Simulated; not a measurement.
The numbers below are computed, except where a source is named.
All-electron atom: the thorium ion Th+ in [Rn] 6d1 7s2 (the NIST ground configuration). Code: a radial shooting solver on a logarithmic mesh with Libxc functionals. Model: scalar-relativistic Kohn-Sham, r2SCAN, spin-polarised, spherical densities, finite nucleus; open shells are filled with parallel spins first (spin-orbit coupling, left out, can overturn this in heavy ions); meta-GGA in the generalised Kohn-Sham scheme; Fermi nuclear charge, rms radius 5.7848 fm.

Normalised radial functions P(r) = r R(r), r in bohr:

| r | 6d up |
|---|---|
| 0.001981 | 0.0000 |
| 0.002324 | 0.0001 |
| 0.002728 | 0.0001 |
| 0.003201 | 0.0002 |
| 0.003756 | 0.0002 |
| 0.004373 | 0.0003 |
| 0.005132 | 0.0005 |
| 0.006022 | 0.0008 |
| 0.007067 | 0.0012 |
| 0.008228 | 0.0018 |
| 0.009655 | 0.0027 |
| 0.01133 | 0.0040 |
| 0.0133 | 0.0060 |
| 0.0156 | 0.0088 |
| 0.01816 | 0.0126 |
| 0.02132 | 0.0182 |
| 0.02502 | 0.0259 |
| 0.02936 | 0.0361 |
| 0.03445 | 0.0492 |
| 0.0401 | 0.0646 |
| 0.04706 | 0.0834 |
| 0.05523 | 0.1037 |
| 0.06481 | 0.1231 |
| 0.07606 | 0.1377 |
| 0.08854 | 0.1424 |
| 0.1039 | 0.1322 |
| 0.1219 | 0.1013 |
| 0.1431 | 0.0480 |
| 0.1679 | -0.0236 |
| 0.1955 | -0.0982 |
| 0.2294 | -0.1657 |
| 0.2692 | -0.2005 |
| 0.3159 | -0.1841 |
| 0.3707 | -0.1103 |
| 0.4316 | 0.0030 |
| 0.5065 | 0.1409 |
| 0.5944 | 0.2593 |
| 0.6975 | 0.3187 |
| 0.8185 | 0.2928 |
| 0.9529 | 0.1859 |
| 1.118 | 0.0059 |
| 1.312 | -0.2077 |
| 1.54 | -0.4108 |
| 1.793 | -0.5596 |
| 2.104 | -0.6479 |
| 2.469 | -0.6608 |
| 2.897 | -0.6094 |
| 3.4 | -0.5137 |
| 3.958 | -0.4012 |
| 4.645 | -0.2793 |
| 5.451 | -0.1725 |
| 6.396 | -0.0926 |
| 7.506 | -0.0425 |
| 8.738 | -0.0173 |
| 10.25 | -0.0055 |
| 12.03 | -0.0014 |

6d up: eigenvalue -9.785 eV, 3 radial nodes at r = 0.160, 0.430, 1.12 bohr, <r> = 2.84 bohr, 90 % of the charge inside 4.26 bohr.

Time and hardware: the calculation behind this needed 0.31 s (wall time) on one thread (processor not recorded).
